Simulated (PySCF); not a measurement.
Si(GeH3)(H)2(OMe) (CH₈GeOSi), SMILES CO[SiH2][GeH3].

The structure is a stationary point at PBE0-D3(BJ)/def2-SVP. This is a generated structure with no PubChem entry under its InChIKey; it may be hypothetical. Other conformers were not sampled.

Vertical ionisation energy (IE) and electron affinity (EA) in eV. Rows of orbital energies are one-electron estimates. Where ΔSCF, EOM or ADC give a negative EA the extra electron is unbound and the value depends on the basis.

| level | IE | EA |
|---|---|---|
| −ε(HOMO), −ε(LUMO), M06-2X/def2-TZVP (PySCF) | (withheld) | (withheld) |
| −ε(HOMO), −ε(LUMO), PBE/def2-TZVP (PySCF) | 6.35 | 1.04 |

Problem. Some entries are withheld; supply them. (Estimate from the structure and the level; the computed values follow.)

Solution. 
- −ε(HOMO), −ε(LUMO), M06-2X/def2-TZVP (PySCF), IE: 8.75
- −ε(HOMO), −ε(LUMO), M06-2X/def2-TZVP (PySCF), EA: -0.55
